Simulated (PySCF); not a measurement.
CBrF2, doublet, at a GFN2-xTB geometry.

Here is a job for PySCF.
```python
from pyscf import gto, scf, dft

mol = gto.M(
    atom='''
F    -1.573528   -1.041142   -0.033772
C    -0.893714    0.041814    0.312896
F    -1.506749    1.128335   -0.132953
Br    0.945279   -0.029589   -0.010767
''',
    basis='def2-svp',
    charge=0,
    spin=1,
    verbose=4,
)

mf = dft.UKS(mol)
mf.xc = 'pbe0'
mf.kernel()
mf.analyze()
```

What is the computed nuclear repulsion energy (PBE0/def2-SVP in PySCF)?

245.1548 Eh

Predict the number of basis functions from PBE0/def2-SVP.

74

Give the <S^2> at the level PBE0/def2-SVP.

0.753

What is the computed dipole moment (PBE0/def2-SVP)?

0.54 D

The <S^2> and dipole moment belong to the state on which the SCF converged, which isn't shown to be the lowest.
